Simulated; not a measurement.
Results at the PBE0-D4/def2-TZVP geometry: LUMO energy (ωB97M-V/def2-TZVPP) 1.54 eV; HOMO–LUMO gap (PBE0/def2-TZVPP) 7.35 eV; HOMO energy (PBE/def2-TZVPP) -6.36 eV.

Each molecule was computed in one conformer, which needn't be the lowest.

(1) Which molecule gave them?
A. `C/C(F)=C1\O[SiH2]1`
B. `O=C1OCO1`
C. `FCOC1=C[SiH2]1`
D. `FBN[SiH3]`

Answers

(1) C. The others give `C/C(F)=C1\O[SiH2]1`: 0.82, 5.51, -5.22; `O=C1OCO1`: 2.67, 10.07, -7.73; `FBN[SiH3]`: 1.79, 8.71, -7.11.

Wall times of runs on species here: PBE0-D4/def2-TZVP vibrational analysis (2 runs), 47 to 58 s each. They ran on 2 threads of Intel Xeon 6975P-C or Intel Xeon at 2.6 GHz. Shared hosts; development build.
